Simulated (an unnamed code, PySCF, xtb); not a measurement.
Stretching the Sb1–H2 bond in ClH2Sb (SMILES [Cl][SbH2]) (multiplicity 1 held, fragments rigid). Energies count from the point at 1.719 Å.
Geometry at that point (charge 0, multiplicity 1):
```xyz
4

Sb    -0.336    -0.343     0.319
H      0.000    -1.701    -0.679
H     -1.719     0.025    -0.632
Cl     1.108     1.128    -0.879
```

```
level                                     energy at R = 5.499 Å (kcal/mol)  cost
----------------------------------------  --------------------------------  ----
GFN2-xTB                                                             70.99     -
R-HF/3-21G                                                          157.25     -
U-HF/LANL2DZ                                                         43.87     -
R-HF/def2-TZVPP                                                     150.51     -
U-HF/def2-TZVPP                                                      46.76     -
R-PBE/def2-TZVPP                                                     93.47    ×1
U-PBE/def2-TZVPP                                                     65.24     -
R-r2SCAN/def2-TZVPP                                                 101.84    ×1
U-r2SCAN/def2-TZVPP                                                  65.74     -
R-B3LYP/LANL2DZ                                                     108.42     -
R-B3LYP/def2-TZVPP                                                  104.12  ×0.9
U-B3LYP/def2-TZVPP                                                   66.87     -
R-wB97X-V/def2-TZVPP                                                139.32    ×2
U-wB97X-V/def2-TZVPP                                                 68.33     -
R-MP2/def2-TZVPP                                                     85.81     -
U-MP2/def2-TZVPP                                                     64.02     -
R-SCS-MP2/def2-TZVPP                                                 74.35     -
U-SCS-MP2/def2-TZVPP                                                 66.58     -
R-CCSD/def2-TZVPP                                                    77.73     -
U-CCSD/def2-TZVPP                                                    66.48     -
R-CCSD(T)/def2-TZVPP                                                 54.68    ×5
U-CCSD(T)/def2-TZVPP                                                 66.81     -
CASSCF(2,2)/def2-TZVPP                                               59.77     -
SC-NEVPT2 on CASSCF(2,2)/def2-TZVPP                                  63.21     -
FIC-NEVPT4(SD) on CASSCF(2,2)/def2-TZVPP                             66.25     -
FIC-MRCISD on CASSCF(2,2)/def2-TZVPP                                 66.22     -
FIC-MRCISD+Q on CASSCF(2,2)/def2-TZVPP                               67.10     -
```

The rows run from 43.87 (U-HF/LANL2DZ) to 157.25 kcal/mol (R-HF/3-21G). In def2-TZVPP the value moves U-HF 46.76, U-MP2 64.02, U-CCSD 66.48, U-CCSD(T) 66.81, a shift of 20.05 from U-HF to U-CCSD(T). The 4 U-functionals in def2-TZVPP without D3 or D4 span 3.10, from U-PBE to U-wB97X-V. Beside U-CCSD(T) (66.81) and FIC-MRCISD+Q (67.10), R-CCSD (77.73) ends too high and R-CCSD(T) (54.68) too low: this is a failure of coupled cluster on a closed-shell reference once the bond is broken, not the bond's true energy.

R- and RO- levels are restricted; in cc, def2 and unpolarised 6-31G sets they are followed outwards from rest. Unrestricted levels (U-) break spin symmetry where that is lower. Active spaces are followed from a long bond inwards. Curves can end on different states.

Frozen-core correlation. Filled d and f shells under p-block atoms count as core. Rows in 3-21G, LANL2DZ carry no dispersion term and start afresh at each structure; the Pople sets are all-electron and without relativity. LANL2DZ brings its own core potentials from Na on.

Doubts at one or more of the structures used: a restricted determinant that unrestricted orbitals would lower (R-HF/3-21G, R-HF/def2-TZVPP, R-PBE/def2-TZVPP, R-r2SCAN/def2-TZVPP, R-B3LYP/def2-TZVPP, R-wB97X-V/def2-TZVPP, R-MP2/def2-TZVPP, R-SCS-MP2/def2-TZVPP, R-CCSD/def2-TZVPP, R-CCSD(T)/def2-TZVPP); a spin-contaminated determinant (U-HF/LANL2DZ, U-HF/def2-TZVPP, U-PBE/def2-TZVPP, U-r2SCAN/def2-TZVPP, U-B3LYP/def2-TZVPP, U-wB97X-V/def2-TZVPP, U-MP2/def2-TZVPP, U-SCS-MP2/def2-TZVPP, U-CCSD/def2-TZVPP, U-CCSD(T)/def2-TZVPP); other coupled-cluster roots lie near (R-CCSD/def2-TZVPP, R-CCSD(T)/def2-TZVPP); T1 above 0.05 (R-CCSD/def2-TZVPP, R-CCSD(T)/def2-TZVPP).

Programs: the unnamed code with Gaussian orbitals; PySCF for 3-21G rows, LANL2DZ rows; xtb for the GFN methods. Each number belongs to the level named beside it. In def2 rows elements past Kr take small-core potentials, without spin–orbit coupling. The GFN methods have no spin term and hold the electronic entropy of 300 K.

Costs are rough ratios of core time to R-PBE/def2-TZVPP (about 5 s over the structures, on one shared machine); a dash marks a level with no comparable run of its own.
